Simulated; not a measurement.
Question: The seaborgium ion Sg6+ is in [Rn] 5f14. Method: scalar-relativistic Kohn-Sham, BLYP, spin-polarised, spherical densities, finite nucleus; Fermi nuclear charge, rms radius of each element as measured or else 0.836 A^(1/3) + 0.57 fm; computed with a radial shooting solver on a logarithmic mesh with Libxc functionals. Open shells are filled with parallel spins first. One electron is removed from 6p, 6s, 5d, 5f in turn, with full relaxation. Which removal costs least, and what does each cost?

Answer: 5f 109.41 eV; 6p 115.24 eV; 6s 168.42 eV; 5d 274.35 eV. The 5f electron leaves first.

Cost: 5 timed runs behind this took 0.37 to 0.39 s of wall time each (median 0.38 s), on one thread (processor not recorded).
